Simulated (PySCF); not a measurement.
# Nuclear quadrupole coupling in `CS[SiH2]OCO[SiH3]`

Species: C₂H₁₀O₂SSi₂.
Cartesian coordinates in Å at the GFN2-xTB level; atoms count from 1:
```
atom  x, y, z in Å
C1    -3.3209    1.0969    0.5236
S2    -1.9072    0.4618    1.4793
Si3   -0.8199   -0.3696   -0.1342
O4     0.4385   -1.0359    0.6274
C5     1.4943   -1.6876    0.0333
O6     2.5913   -0.8965   -0.1620
Si7    2.7820    0.7195   -0.2208
H8    -4.0059    1.5502    1.2312
H9    -2.9773    1.8389   -0.1884
H10   -3.8093    0.2783    0.0069
H11   -0.4573    0.6725   -1.0936
H12   -1.6096   -1.3973   -0.8166
H13    1.1829   -2.1131   -0.9349
H14    1.7866   -2.5112    0.7017
H15    2.1879    1.2686   -1.4473
H16    4.2355    0.7357   -0.2499
H17    2.2015    1.4008    0.9334
```

Field gradients from the PBE0/pcSseg-1 density (PySCF, non-relativistic), principal values in atomic units, ordered |Vxx| ≤ |Vyy| ≤ |Vzz|:

```
atom      Vxx      Vyy      Vzz
  S2   0.2187   2.1517  -2.3705
  O4  -0.5680  -1.0374   1.6054
  O6  -0.5226  -1.1978   1.7205
```

Find the asymmetry η = (Vxx − Vyy)/Vzz and the couplings χ = eQV/h (234.96 MHz × Q in barn × V in au), with Q(33S) = −0.0678 b, Q(17O) = −0.0256 b.

```csv
atom,environment,nucleus,η,χzz (MHz),χxx (MHz),χyy (MHz)
S2,sulfur bonded to C and Si,33S,0.82,37.76,-3.48,-34.28
O4,silyl ether oxygen,17O,0.29,-9.66,3.42,6.24
O6,silyl ether oxygen,17O,0.39,-10.35,3.14,7.21
```

What is Vzz at O6 in SI units (1 au = 9.71736 × 10²¹ V/m²)?

1.7205 au = 16.718 × 10²¹ V/m².

Were the hydrogens deuterons (Q(2H) = 0.00286 b), χzz would run from 104 kHz (H15) to 214 kHz (H8).

Geometry: GFN2-xTB, one conformer, isolated molecule. GFN2-xTB frequencies show an imaginary mode (47i cm⁻¹), so this geometry is no minimum at that level. GFN2-xTB bond lengths can be off by several hundredths of an ångström, more for odd bonds, and the gradients follow them. A larger basis could move these couplings by a tenth or more.

Cost: the PBE0/pcSseg-1 NMR shielding run behind this (17 atoms in its input) took 91 s (wall time) on one thread of Intel Xeon at 2.5 GHz, with a peak memory of 0.78 GiB. The host was shared, so the time is rough.
